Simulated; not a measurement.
**Molecular dynamics of BH₆OSi₂, charge +1**

Input:

```yaml
crystal:
  periodic: [false, false, false]
  atoms:
    - { symbol: Si, position_ang: [-1.410534, 1.499378, 0.178273] }
    - { symbol: B, position_ang: [0.583963, 1.441404, 0.015505] }
    - { symbol: O, position_ang: [0.128144, 0.1151, -0.004735] }
    - { symbol: Si, position_ang: [0.766963, -1.643295, -0.131914] }
    - { symbol: H, position_ang: [-2.285526, 1.324452, -1.033623] }
    - { symbol: H, position_ang: [-2.085987, 1.214834, 1.492769] }
    - { symbol: H, position_ang: [1.678225, 1.90018, -0.054488] }
    - { symbol: H, position_ang: [-0.017401, -2.187246, -1.289302] }
    - { symbol: H, position_ang: [0.406991, -2.220325, 1.20569] }
    - { symbol: H, position_ang: [2.235171, -1.444502, -0.378173] }
total_charge: 1
basis:
  gaussian: { orbitals: "6-31G" }
hamiltonian:
  xc: revpbe
md:
  timestep: 0.5
  n_steps: 500
  ensemble: nvt_langevin
  temperature: 100.0
  initial_velocities: maxwell_boltzmann
  seed: 329711
  friction: 0.05
scf:
  lower_state_search: "off"
```

Launched with:

```bash
$ dft run input.yaml --threads 1 --pin off --max-ram 2048MiB --backend cpu --events-out ev --progress --plain --runs-dir out
```

It starts from a relaxed structure.

Output, in part (step lines, the closing report, with atoms numbered from 0):

```
md step     0: t =     0.00 fs  T =    90.0 K  F+E_penalty+E_count = -18561.87907808 eV  E_kin = 0.116334 eV  (15 SCF iters)
md step     1: t =     0.50 fs  T =    85.8 K  F+E_penalty+E_count = -18561.87782300 eV  E_kin = 0.110855 eV  (13 SCF iters)
md step     2: t =     1.00 fs  T =    85.3 K  F+E_penalty+E_count = -18561.87407424 eV  E_kin = 0.110272 eV  (13 SCF iters)
md step     3: t =     1.50 fs  T =    91.6 K  F+E_penalty+E_count = -18561.86769923 eV  E_kin = 0.118381 eV  (13 SCF iters)
md step     4: t =     2.00 fs  T =    79.4 K  F+E_penalty+E_count = -18561.86026199 eV  E_kin = 0.102629 eV  (13 SCF iters)
md step     5: t =     2.50 fs  T =    72.1 K  F+E_penalty+E_count = -18561.85336089 eV  E_kin = 0.093171 eV  (13 SCF iters)
md step     6: t =     3.00 fs  T =    63.5 K  F+E_penalty+E_count = -18561.84841734 eV  E_kin = 0.082070 eV  (13 SCF iters)
md step     7: t =     3.50 fs  T =    63.0 K  F+E_penalty+E_count = -18561.84629501 eV  E_kin = 0.081498 eV  (13 SCF iters)
[... lines left out ...]
md step   497: t =   248.50 fs  T =   105.7 K  F+E_penalty+E_count = -18561.75717116 eV  E_kin = 0.136576 eV  (14 SCF iters)
md step   498: t =   249.00 fs  T =    94.0 K  F+E_penalty+E_count = -18561.75385835 eV  E_kin = 0.121447 eV  (14 SCF iters)
md step   499: t =   249.50 fs  T =    93.6 K  F+E_penalty+E_count = -18561.75296589 eV  E_kin = 0.120932 eV  (14 SCF iters)
md step   500: t =   250.00 fs  T =    88.0 K  F+E_penalty+E_count = -18561.75515474 eV  E_kin = 0.113773 eV  (14 SCF iters)
Total energy: -18561.75520504 eV, -682.1319221755 hartree
Atom 0 at    -1.483987     1.351098     0.264798 Å, force     0.947779     0.101343     0.093311 eV/Å
Atom 1 at     0.545370     1.490443     0.140062 Å, force    -1.257006    -0.520449    -0.085196 eV/Å
Atom 2 at     0.141357     0.168121    -0.133909 Å, force     0.488076    -0.304367     0.218533 eV/Å
Atom 3 at     0.897113    -1.604195    -0.145584 Å, force    -0.503334     0.467285    -0.766294 eV/Å
Atom 4 at    -2.317891     1.244394    -0.944338 Å, force    -0.397596     0.027132    -0.432591 eV/Å
Atom 5 at    -2.025145     0.732441     1.503611 Å, force    -0.264715    -0.045203     0.276087 eV/Å
Atom 6 at     1.583284     1.998522     0.261580 Å, force     0.668539     0.292785     0.001836 eV/Å
Atom 7 at     0.323879    -2.216794    -1.415127 Å, force     0.307821     0.231464     0.197790 eV/Å
Atom 8 at     0.249886    -2.164037     1.047344 Å, force    -0.179411    -0.228301     0.585632 eV/Å
Atom 9 at     2.353524    -1.310611    -0.031374 Å, force     0.189847    -0.021688    -0.089107 eV/Å
Dipole moment:    -0.063287     0.063113     0.064866 e Å
```

The steps, from the saved trajectory:

```
time (fs)  T (K)  potential energy less start (eV)
      0.0     90                             0.000
      8.0     55                             0.045
     16.0     67                             0.053
     24.0     68                             0.101
     32.0     77                             0.130
     40.0     78                             0.104
     48.0    101                             0.109
     56.0     54                             0.089
     64.0    135                             0.052
     72.0     87                             0.109
     80.0    141                             0.092
     88.0    121                             0.078
     96.0     97                             0.112
    104.0    121                             0.118
    112.0     64                             0.097
    120.0     46                             0.112
    128.0     57                             0.089
    136.0     60                             0.114
    144.0     80                             0.106
    152.0    107                             0.062
    160.0     70                             0.098
    168.0     73                             0.080
    176.0     66                             0.109
    184.0    106                             0.081
    192.0    122                             0.138
    200.0    142                             0.119
    208.0    129                             0.153
    216.0    106                             0.136
    224.0     89                             0.143
    232.0    119                             0.163
    240.0    109                             0.150
    248.0    110                             0.117
```

The run went to its last step. A run of 0.25 ps of so small a system gives no equilibrium averages. Limits of this set-up: no polarisation functions, the dipole of an ion depends on the origin.

The same pairs are bonded in the first frame and the last. Pairs count as bonded within 1.25 times the sum of covalent radii (0.12 Å more for H–H).

Last frame:

```xyz
10
Properties=species:S:1:pos:R:3
Si -1.484 1.351 0.265
B 0.545 1.490 0.140
O 0.141 0.168 -0.134
Si 0.897 -1.604 -0.146
H -2.318 1.244 -0.944
H -2.025 0.732 1.504
H 1.583 1.998 0.262
H 0.324 -2.217 -1.415
H 0.250 -2.164 1.047
H 2.353 -1.311 -0.031
```

Time of the run: 12 min on 1 thread of Arm Neoverse V2, with other jobs on the host, peak memory 0.09 GiB.
